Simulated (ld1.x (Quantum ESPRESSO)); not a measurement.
# Building the ultrasoft potential for Ta (Z = 73) (PW91, scalar-relativistic).

The input file (ld1.x (Quantum ESPRESSO) 7.5):

```
&input
   title='Ta', zed=73., rel=1, dft='PW91', iswitch=3,
   config='[Xe] 4f14 5d3 6s2 6p0',
   nld=3, rlderiv=4.65, eminld=-2.0, emaxld=5.0, deld=0.02
 /
 &inputp
   pseudotype=3, tm=.true., lloc=-1, rcloc=3.00,
   nlcc=.false.,
   file_pseudopw='Ta.UPF', file_wfcaegen='ae.wfc', file_wfcncgen='nc.wfc', file_beta='beta', file_chi='chi', file_wfcusgen='us.wfc'
 /
6
6S  1  0   2.00   0.00  2.50  2.80  0.0
6S  1  0   0.00   0.40  2.50  2.80  0.0
6P  2  1   0.00   0.00  3.10  4.30  0.0
6P  2  1   0.00   1.30  3.10  4.30  0.0
5D  3  2   3.00   0.00  2.15  2.30  0.0
5D  3  2   0.00   0.25  2.15  2.30  0.0
 &test
   configts(1)='5d3 6s2 6p0'
 /
```

Command:

```bash
ld1.x < Ta.in > Ta.out
```

The program printed (shortened: banner, matrices, multipoles, cross overlaps and the repeated all-electron block are left out):

```
[... start of the log left out ...]
     Warning: convergence not achieved
     Computing logarithmic derivative in   4.66837
     Computing the partial wave expansion
     R is outside the sphere for l=    0 j= 0.00
     R is outside the sphere for l=    0 j= 0.00
     R is outside the sphere for l=    1 j= 0.00
     R is outside the sphere for l=    1 j= 0.00
     R is outside the sphere for l=    2 j= 0.00
     R is outside the sphere for l=    2 j= 0.00

     ---------------------- Testing the pseudopotential ----------------------

     Ta
     scalar relativistic calculation

     atomic number is 73.00   valence charge is  5.00
     dft =PW91   lsd =0 sic =0 latt =0  beta=0.20 tr2=1.0E-14
     mesh =1273 r(mesh) = 100.43799 xmin = -7.00 dx = 0.01250

     n l     nl             e AE (Ry)        e PS (Ry)    De AE-PS (Ry)
     3 2     5D   1( 3.00)       -0.26788       -0.26788        0.00000
     1 0     6S   1( 2.00)       -0.40372       -0.40372        0.00000
     2 1     6P   1( 0.00)       -0.10560       -0.10560        0.00000

     eps = 1.4E-06  iter =201

     Etot =  -31212.324830 Ry,  -15606.162415 Ha, -424665.313295 eV
     Etotps =    -9.396844 Ry,      -4.698422 Ha,    -127.850582 eV

     Ekin =       6.963444 Ry,       3.481722 Ha,      94.742478 eV
     Encl =     -20.889378 Ry,     -10.444689 Ha,    -284.214469 eV
     Ehrt =       8.504082 Ry,       4.252041 Ha,     115.703935 eV
     Ecxc =      -2.447061 Ry,      -1.223531 Ha,     -33.293966 eV
     Epseu=      -1.527931 Ry,      -0.763966 Ha,     -20.788561 eV

     ---------------------- End of pseudopotential test ----------------------
```

The run took about 1.3 s on one core of a shared server CPU.
